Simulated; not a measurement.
The numbers below are computed, except where a source is named.
Species: Fm4+. Configuration: [Rn] 5f10 (the NIST ground configuration).

Level of theory: scalar-relativistic Kohn-Sham, PBE, spin-polarised, spherical densities, point nucleus; open shells are filled with parallel spins first (spin-orbit coupling, left out, can overturn this in heavy ions) (a radial shooting solver on a logarithmic mesh with Libxc functionals).

Energy parts (eV):
| part | energy |
|---|---|
| total | -945063.71 |
| kinetic | 1161582.89 |
| electron-nucleus | -2434371.98 |
| Hartree | 342672.49 |
| exchange-correlation | -14947.11 |

Orbitals (lengths in bohr, moments of r in powers of bohr; r(90%) holds 90 % of the orbital's charge):
orbital  occ.  eigenvalue (eV)      <r>  r(90%)
1s down     1        -143042.7  0.01196  0.0224
1s up       1        -143042.7  0.01196  0.0224
2s up       1        -27677.95  0.05020  0.0788
2s down     1        -27677.93  0.05020  0.0788
2p up       3        -22192.80  0.04811  0.0789
2p down     3        -22192.78  0.04811  0.0789
3s up       1        -7204.592   0.1299   0.191
3s down     1        -7203.973   0.1299   0.191
3p up       3        -5712.882   0.1364   0.204
3p down     3        -5712.218   0.1364   0.204
3d up       5        -4595.874   0.1247   0.193
3d down     5        -4595.349   0.1247   0.193
4s up       1        -1956.809   0.2790   0.399
4s down     1        -1956.417   0.2790   0.399
4p up       3        -1472.019   0.3047   0.439
4p down     3        -1471.699   0.3047   0.439
4d up       5        -1046.463   0.3149   0.464
4d down     5        -1046.101   0.3149   0.464
4f up       7        -616.2336   0.3047   0.467
4f down     7        -615.6468   0.3046   0.467
5s up       1        -487.4781   0.5661   0.797
5s down     1        -485.6475   0.5653   0.796
5p up       3        -332.3279   0.6428   0.912
5p down     3        -329.9978   0.6418   0.911
5d up       5        -186.4188   0.7402    1.07
5d down     5        -183.7538   0.7394    1.07
6s up       1        -106.4366    1.217    1.72
6s down     1        -104.2316    1.224    1.73
6p up       3         -68.2612    1.499    2.14
6p down     3         -66.7236    1.513    2.16
5f up       7         -52.6830    1.018    1.59
5f down     3         -50.1165    1.029    1.61

The highest occupied level is 5f down at -50.116 eV. Spin moment in Bohr magnetons: 4.

Time and hardware: the run behind this took 0.36 s of wall time on one thread (processor not recorded).
